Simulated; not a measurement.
Reactions of `C[SiH2]NCO`.

Computed with an electronic-structure code on PBE0-D4/def2-TZVP structures; ΔE is electronic, products minus reactants. CCSD(T)/CBS adds triple-zeta CCSD(T) − MP2 to the extrapolated MP2 energy (def2 sets, frozen cores). This one scheme is used for every species. Elements past krypton have def2 core potentials. For Hf, Sn, V outer-core shells are correlated without core-valence functions, which leaves a few kJ/mol of doubt a bond. Scalar relativity is left out up to krypton. Each species was taken in one conformer, which may not be the lowest.

```tsv
reaction	CCSD(T)/CBS(def2) (kJ/mol)
`C[SiH2]NCO` + `[O]=[V]([OH])([OH])[F]` → `C[O][V](=[O])([OH])[F]` + `OCN[SiH3]`	85
`C[SiH2]NCO` + `[NH2][Hf]([F])([F])[F]` → `C[NH][Hf]([F])([F])[F]` + `OCN[SiH3]`	87
`C[SiH2]NCO` + `[OH][SnH3]` → `OC[O][SnH3]` + `C[SiH2]N`	?
`C[SiH2]NCO` + `[BH2][AlH2]` → `OC[BH][AlH2]` + `C[SiH2]N`	-40
```

(1) Fill in the missing values. (Estimate.)

Largest T1 diagnostic: 0.032, for `[O]=[V]([OH])([OH])[F]`, so its coupled-cluster energy is less sure.

## Answers

(1) The calculation gave: `C[SiH2]NCO` + `[OH][SnH3]` → `OC[O][SnH3]` + `C[SiH2]N`: +11.5 kJ/mol.

Wall times of runs on species here: PBE0-D4/def2-TZVP vibrational analysis (9 runs), 16 s to 2.7 min each. They ran on 2 to 4 threads of various AMD EPYC, Arm Neoverse and Intel Xeon processors (where recorded), plus one NVIDIA H100 GPU for one of the runs. Some shared hosts and GPUs; development build.
